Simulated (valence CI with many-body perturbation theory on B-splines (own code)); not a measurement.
# Energy levels of Db²³⁺

Method: valence CI with perturbative core correlation (CI+MBPT): four valence electrons over a frozen Dirac-Fock core [Xe] 4f14 5d10, radial functions for each j: 7 s, 7 p, 7 d, 7 f, 4 g, 2 h, with the one-electron correlation potential Σ1, the two-electron term Σ2, the three-electron term Σ3, Breit, model QED; selected CI, second order for the rest, scaled by the run's own slope (own B-spline code, finite nucleus).

No measured levels were compared; by estimate terms of the open shell hold to a few per cent of their energy, and close levels can change places; configurations with another count of f electrons can be misplaced by thousands of cm⁻¹. The start configuration was taken from a lighter ion of the sequence.

Levels 136 to 180 of 200, with energies above the lowest level, (5f5/2^2 6s^2) J=4. "Leading %" is the weight of the configuration and term that name the level; weights of strongly mixed levels are sums over their largest components and can fall short. In the jj column 3d3/2^4 stands for four electrons in 3d with j = 3/2. Lifetimes count E1, E2, E3, M1 and M2 decay at the calculated energies, and are blank where another channel may lead or the interval is too uncertain; long ones can be off by a factor of two.

| No. | Configuration | Term | J | E (cm⁻¹) | Leading % | Second component | Lifetime | Leading jj |
| --- | --- | --- | --- | --- | --- | --- | --- | --- |
| 136 | 5f⁴ | ³F | 3 | 273410 | 37 | 33 % 5f⁴ ³D | 421 ns | 5f5/2^2 5f7/2^2 (70 %) |
| 137 | 5f⁴ | ³H | 6 | 275220 | 42 | 29 % 5f⁴ ¹I | 757 ns | 5f5/2^2 5f7/2^2 (69 %) |
| 138 | 5f⁴ | ³H | 4 | 277250 | 29 | 25 % 5f⁴ ³G | 339 ns | 5f5/2^2 5f7/2^2 (61 %) |
| 139 | 5f6s²6p | ³D | 3 | 278060 | 51 | 31 % 5f6s²6p ³F | 1.50 μs | 5f7/2 6s^2 6p1/2 (99 %) |
| 140 | 5f⁴ | ³M | 10 | 278370 | 60 | 40 % 5f⁴ ¹N | 22.1 μs | 5f5/2^2 5f7/2^2 (90 %) |
| 141 | 5f⁴ | ³H | 4 | 279180 | 43 | 19 % 5f⁴ ³F | 266 ns | 5f5/2^2 5f7/2^2 (85 %) |
| 142 | 5f²6s6p | ⁵I° | 4 | 280150 | 56 | 23 % 5f²6s6p ³H° | 1.37 ns | 5f5/2^2 6s 6p1/2 (98 %) |
| 143 | 5f⁴ | ³K | 6 | 280530 | 39 | 39 % 5f⁴ ⁵G | 319 ns | 5f5/2^2 5f7/2^2 (78 %) |
| 144 | 5f⁴ | ³K | 7 | 281830 | 59 | 24 % 5f⁴ ⁵I | 1.20 μs | 5f5/2 5f7/2^3 (86 %) |
| 145 | 5f6s²6p | ³G | 4 | 282710 | 42 | 30 % 5f6s²6p ¹G | 1.30 μs | 5f7/2 6s^2 6p1/2 (98 %) |
| 146 | 5f⁴ | ³H | 5 | 284070 | 48 | 18 % 5f⁴ ³G | 311 ns | 5f5/2^2 5f7/2^2 (74 %) |
| 147 | 5f⁴ | ³F | 3 | 285000 | 38 | 36 % 5f⁴ ³G | 269 ns | 5f5/2^2 5f7/2^2 (79 %) |
| 148 | 5f⁴ | ³I | 5 | 285130 | 36 | 24 % 5f⁴ ¹H | 190 ns | 5f5/2^2 5f7/2^2 (60 %) |
| 149 | 5f⁴ | ³G | 4 | 285270 | 52 | 16 % 5f⁴ ³H | 302 ns | 5f5/2^2 5f7/2^2 (71 %) |
| 150 | 5f⁴ | ⁵I | 8 | 286150 | 38 | 26 % 5f⁴ ³M | 3.31 μs | 5f5/2 5f7/2^3 (76 %) |
| 151 | 5f⁴ | ³F | 2 | 288680 | 41 | 24 % 5f⁴ ¹D | 188 ns | 5f5/2^2 5f7/2^2 (74 %) |
| 152 | 5f⁴ | ⁵D | 3 | 288920 | 30 | 28 % 5f⁴ ³G | 211 ns | 5f5/2^2 5f7/2^2 (66 %) |
| 153 | 5f⁴ | ¹L | 8 | 293070 | 53 | 45 % 5f⁴ ³K | 216 ns | 5f5/2^2 5f7/2^2 (94 %) |
| 154 | 5f⁴ | ⁵D | 0 | 293240 | 47 | 31 % 5f⁴ ³P | 463 ns | 5f5/2^2 5f7/2^2 (84 %) |
| 155 | 5f⁴ | ³K | 7 | 295580 | 63 | 34 % 5f⁴ ³I | 249 ns | 5f5/2^2 5f7/2^2 (95 %) |
| 156 | 5f²6s6p | ⁵G° | 2 | 296030 | 52 | 25 % 5f²6s6p ³F° | 2.42 ns | 5f5/2^2 6s 6p1/2 (93 %) |
| 157 | 5f⁴ | ³F | 3 | 298010 | 50 | 27 % 5f⁴ ³D | 323 ns | 5f5/2 5f7/2^3 (55 %) |
| 158 | 5f⁴ | ³D | 1 | 298910 | 53 | 35 % 5f⁴ ³P | 382 ns | 5f5/2 5f7/2^3 (94 %) |
| 159 | 5f⁴ | ³G | 4 | 298980 | 54 | 18 % 5f⁴ ³H | 427 ns | 5f5/2 5f7/2^3 (63 %) |
| 160 | 5f⁴ | ³P | 2 | 299330 | 38 | 32 % 5f⁴ ³F | 384 ns | 5f5/2 5f7/2^3 (85 %) |
| 161 | 5f⁴ | ³H | 6 | 299750 | 46 | 22 % 5f⁴ ³I | 418 ns | 5f5/2 5f7/2^3 (52 %) |
| 162 | 5f⁴ | ³H | 5 | 300040 | 45 | 38 % 5f⁴ ³G | 157 ns | 5f5/2^2 5f7/2^2 (61 %) |
| 163 | 5f⁴ | ³L | 9 | 300370 | 70 | 30 % 5f⁴ ³M | 3.52 μs | 5f5/2 5f7/2^3 (99 %) |
| 164 | 5f²6s6p | ⁵I° | 5 | 302060 | 36 | 18 % 5f²6s6p ³H° | 225 ps | 5f5/2^2 6s 6p1/2 (90 %) |
| 165 | 5f⁴ | ¹G | 4 | 302660 | 26 | 24 % 5f⁴ ³F | 101 ns | 5f5/2^2 5f7/2^2 (62 %) |
| 166 | 5f⁴ | ³I | 5 | 302750 | 32 | 19 % 5f⁴ ³G | 416 ns | 5f5/2 5f7/2^3 (77 %) |
| 167 | 5f⁴ | ³F | 3 | 303880 | 44 | 32 % 5f⁴ ³D | 377 ns | 5f5/2 5f7/2^3 (54 %) |
| 168 | 5f⁴ | ³H | 6 | 305640 | 36 | 35 % 5f⁴ ³I | 325 ns | 5f5/2^2 5f7/2^2 (50 %) |
| 169 | 5f⁴ | ³P | 2 | 306980 | 29 | 26 % 5f⁴ ³D | 101 ns | 5f5/2^2 5f7/2^2 (62 %) |
| 170 | 5f⁴ | ³P | 1 | 309300 | 56 | 27 % 5f⁴ ³D | 80.6 ns | 5f5/2^2 5f7/2^2 (76 %) |
| 171 | 5f²6s6p | ³G° | 3 | 310290 | 41 | 41 % 5f²6s6p ⁵H° | 209 ps | 5f5/2^2 6s 6p1/2 (95 %) |
| 172 | 5f⁴ | ¹K | 7 | 311340 | 46 | 45 % 5f⁴ ³I | 552 ns | 5f5/2 5f7/2^3 (94 %) |
| 173 | 5f⁴ | ³F | 4 | 312630 | 27 | 20 % 5f⁴ ³H | 98.2 ns | 5f5/2 5f7/2^3 (63 %) |
| 174 | 5f²6s6p | ³G° | 4 | 313570 | 26 | 17 % 5f²6s6p ³H° | 208 ps | 5f5/2^2 6s 6p1/2 (93 %) |
| 175 | 5f⁴ | ¹N | 10 | 315110 | 60 | 40 % 5f⁴ ³M | 11.6 μs | 5f5/2 5f7/2^3 (90 %) |
| 176 | 5f⁴ | ¹G | 4 | 317010 | 40 | 34 % 5f⁴ ³F | 249 ns | 5f5/2 5f7/2^3 (70 %) |
| 177 | 5f²6s6p | ⁵G° | 3 | 317080 | 42 | 20 % 5f²6s6p ³F° | 226 ps | 5f5/2^2 6s 6p1/2 (80 %) |
| 178 | 5f⁴ | ³H | 6 | 317820 | 43 | 22 % 5f⁴ ⁵G | 292 ns | 5f5/2 5f7/2^3 (57 %) |
| 179 | 5f⁴ | ¹D | 2 | 319840 | 42 | 26 % 5f⁴ ³D | 137 ns | 5f5/2 5f7/2^3 (62 %) |
| 180 | 5f⁴ | ³G | 3 | 320970 | 58 | 28 % 5f⁴ ³F | 239 ns | 5f5/2 5f7/2^3 (79 %) |

Where two levels of one J and parity lie close, their mixing, g and order are uncertain.

Cost: the run behind this took 5.2 min on one thread of Intel Xeon at 2.3 GHz. The host was shared with other jobs.
